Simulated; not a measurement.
Values are calculated unless marked as measured or tabulated.
All-electron atom: V+ in [Ne] 3p6 3d6 (not the ground configuration).

Level of theory: scalar-relativistic Kohn-Sham, BLYP, spin-polarised, spherical densities, finite nucleus; open shells are filled with parallel spins first; Fermi nuclear charge, rms radius 3.6002 fm (a radial shooting solver on a logarithmic mesh with Libxc functionals).

Energy parts (Ry):
total: -1888.77682
kinetic: 1906.27680
electron-nucleus: -4487.24312
Hartree: 782.56725
exchange-correlation: -90.37775

Orbitals (lengths in bohr, moments of r in powers of bohr; <r^-3> diverges for s and p1/2):
| orbital | occ. | eigenvalue (Ry) | <1/r> | <r^-3> |
|---|---|---|---|---|
| 1s up | 1 | -395.3928 | 22.85 | - |
| 1s down | 1 | -395.3940 | 22.85 | - |
| 2s up | 1 | -44.87097 | 4.800 | - |
| 2s down | 1 | -44.77552 | 4.808 | - |
| 2p up | 3 | -37.60162 | 4.707 | 312.0 |
| 2p down | 3 | -37.52791 | 4.714 | 312.9 |
| 3s up | 0 | -5.67641 | 1.492 | - |
| 3s down | 0 | -5.39343 | 1.485 | - |
| 3p up | 3 | -3.75547 | 1.359 | 37.26 |
| 3p down | 3 | -3.48212 | 1.348 | 36.64 |
| 3d up | 5 | -0.87959 | 0.9885 | 2.697 |
| 3d down | 1 | -0.65449 | 0.9258 | 2.409 |
| 4p up | 0 | -0.45318 | 0.3322 | 2.307 |
| 4p down | 0 | -0.41705 | 0.3106 | 1.913 |

The highest occupied level is 3d down at -8.905 eV. The configuration is held as typed, so some empty levels lie below it. The spin density at the nucleus is -1.265 e/bohr^3 (1s -0.019, 2s -1.247). The density falls to 0.001 e/bohr^3 at r = 3.64 bohr.

The calculation behind this took 0.2 s on one thread (processor not recorded).
